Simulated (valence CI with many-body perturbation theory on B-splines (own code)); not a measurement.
Mc84+: fill in the table

Computed by valence CI with perturbative core correlation (CI+MBPT): three valence electrons over a frozen Dirac-Fock core [Ar] 3d10, radial functions for each j: 11 s, 11 p, 10 d, 8 f, 5 g, 2 h, with the one-electron correlation potential Σ1 (screened to all orders), the two-electron term Σ2, the three-electron term Σ3, Breit, model QED; selected single and double excitations, second order for the rest, scaled by the run's own slope (own B-spline code, finite nucleus).

No measured spectrum was set against this ion. As an estimate, large intervals hold to a few tenths of a per cent, small ones and those within an open d or f shell to about a per cent. The list stops below the first excitations out of the core. The start configuration was taken from a lighter ion of the sequence.

| Level | E (eV) |
| --- | --- |
| (4s^2 4p1/2) J=1/2 | 0.0 |
| (4s 4p1/2^2) J=1/2 | 217.9 |
| (4s^2 4p3/2) J=3/2 | 1133.0 |
| (4s 4p1/2 4p3/2) J=3/2 [a] | 1323.0 |
| (4s 4p1/2 4p3/2) J=5/2 | 1339.9 |
| (4s 4p1/2 4p3/2) J=3/2 [b] | ? |
| (4s 4p1/2 4p3/2) J=1/2 | 1363.0 |
| (4s^2 4d3/2) J=3/2 | 1454.0 |
| (4p1/2^2 4p3/2) J=3/2 | 1577.2 |
| (4s 4p1/2 4d3/2) J=3/2 [a] | ? |
| (4s 4p1/2 4d3/2) J=5/2 | 1644.4 |
| (4s^2 4d5/2) J=5/2 | 1647.7 |
| (4s 4p1/2 4d3/2) J=1/2 | 1668.5 |
| (4s 4p1/2 4d3/2) J=3/2 [b] | ? |
| (4s 4p1/2 4d5/2) J=5/2 [a] | ? |
| (4s 4p1/2 4d5/2) J=7/2 | 1853.3 |
| (4s 4p1/2 4d5/2) J=5/2 [b] | 1863.7 |
| (4s 4p1/2 4d5/2) J=3/2 | 1866.2 |
| (4p1/2^2 4d3/2) J=3/2 | ? |
| (4s^2 4f5/2) J=5/2 | ? |

Levels are named by their leading jj configuration (3d3/2^4 stands for four electrons in 3d with j = 3/2), which in mixed levels can hold well under half, so a name can repeat and another be missing. Letters in brackets count levels of one name in rising energy.

Problem. The levels stand in rising order. What does the calculation give for the missing energies?

Solution. (4s 4p1/2 4p3/2) J=3/2 [b] 1359.8; (4s 4p1/2 4d3/2) J=3/2 [a] 1627.6; (4s 4p1/2 4d3/2) J=3/2 [b] 1673.8; (4s 4p1/2 4d5/2) J=5/2 [a] 1839.3; (4p1/2^2 4d3/2) J=3/2 1876.3; (4s^2 4f5/2) J=5/2 1965.1.

Run time: the calculation behind this took 81 s of wall time on one thread of Arm Neoverse V1. The host was shared with other jobs.
